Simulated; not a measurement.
One change: `O=[C]([SeH])[InH][OH]` becomes `NCC(=O)[SeH]`.

PBE0-D4/def2-TZVP geometries, multiplicity 1. Each molecule was computed in one conformer, which needn't be the lowest.

Elements past krypton have def2 core potentials. Scalar relativity is left out up to krypton. Spin–orbit coupling is left out; it splits and shifts lone-pair levels of the heavy atoms by tenths of an eV.

```tsv
property	`O=[C]([SeH])[InH][OH]`
size of the dipole moment (ωB97M-V/def2-TZVPP) / D	1.93
HOMO–LUMO gap (PBE/def2-TZVPP) / eV	2.63
HOMO–LUMO gap (ωB97M-V/def2-TZVPP) / eV	8.31
LUMO energy (PBE0/def2-TZVPP) / eV	-2.25
LUMO energy (B3LYP/def2-TZVPP) / eV	-2.50
size of the dipole moment (PBE/def2-TZVPP) / D	1.70
```

Question: What does the change do to each property? (Best estimate.)

Answer: The calculation gave: 
| property | `NCC(=O)[SeH]` | shift |
| --- | --- | --- |
| size of the dipole moment (ωB97M-V/def2-TZVPP) / D | 1.75 | -0.18 |
| HOMO–LUMO gap (PBE/def2-TZVPP) / eV | 4.01 | 1.38 |
| HOMO–LUMO gap (ωB97M-V/def2-TZVPP) / eV | 10.96 | 2.65 |
| LUMO energy (PBE0/def2-TZVPP) / eV | -0.76 | 1.49 |
| LUMO energy (B3LYP/def2-TZVPP) / eV | -1.02 | 1.48 |
| size of the dipole moment (PBE/def2-TZVPP) / D | 1.67 | -0.03 |

With PBE0 the HOMO falls by 0.42 eV and the LUMO rises by 1.49 eV, so the gap widens by about 1.91 eV. PBE moves the HOMO by -0.19 eV and ωB97M-V by -0.63 eV. Dipoles are sizes alone; their direction can turn.

Positive LUMOs are unbound, so they and the gaps depend on the basis.

B3LYP here is the variant with VWN-RPA as its local correlation; programs differ in this.

Wall-clock times of runs on species here (8 to 10 atoms): PBE0-D4/def2-TZVPP single point (2 runs), 3.5 to 11 s each; wB97M-V/def2-TZVPP single point (2 runs), 13 to 38 s each; B97M-V/def2-TZVPP single point, 26 s; PBE0-D4/def2-TZVP relaxation (2 runs), 41 s to 3 min each; PBE0-D4/def2-TZVP vibrational analysis, 6.2 min. They ran on 4 threads of AMD EPYC 7571 or Arm Neoverse V1. The hosts were shared, and the program was a development build.
